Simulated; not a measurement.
Isolated molecules relaxed with PBE0-D4/def2-TZVP; ΔE leaves out vibrations. CCSD(T)/CBS adds triple-zeta CCSD(T) − MP2 to the extrapolated MP2 energy (def2 sets, frozen cores). Elements past krypton have def2 core potentials. For Sb, Te outer-core shells are correlated without core-valence functions, which leaves a few kJ/mol of doubt a bond. One conformer a species, not always the lowest.

`S[SiH2][TeH]` + `C[N](C)[SbH2]` → `[SbH2][TeH]` + `CN(C)[SiH2]S`  (redistribution)

```tsv
species	HF/def2-TZVPP energy (Eh)
`S[SiH2][TeH]`	-955.86418
`C[N](C)[SbH2]`	-374.11056
`[SbH2][TeH]`	-508.01659
`CN(C)[SiH2]S`	-822.00818
```

Work out ΔE.

ΔE = (-508.01659) + (-822.00818) − (-955.86418) − (-374.11056) = -0.05003 Eh = -131.4 kJ/mol. CCSD(T)/CBS gives -108.5 kJ/mol.

Largest T1 diagnostic among the species: 0.013.

From PBE to PBE0 (25 % exact exchange), in def2-TZVPP and without D4, ΔE moves by −6.7 kJ/mol. In def2-TZVPP, CCSD(T) changes the Hartree–Fock value by +23.6 kJ/mol (the triples alone add +3.5 kJ/mol) and MP2 changes it by +23.8 kJ/mol.

Wall times of runs on species here (5 to 14 atoms): PBE0-D4/def2-TZVPP single point (4 runs), 1.6 to 4 s each; CCSD(T)/def2-TZVPP single point (4 runs), 30 s to 14 min each. They ran on 2 to 4 threads of Arm Neoverse V1 or Arm Neoverse V2. The hosts were shared, so the times are rough. The program was a development build.
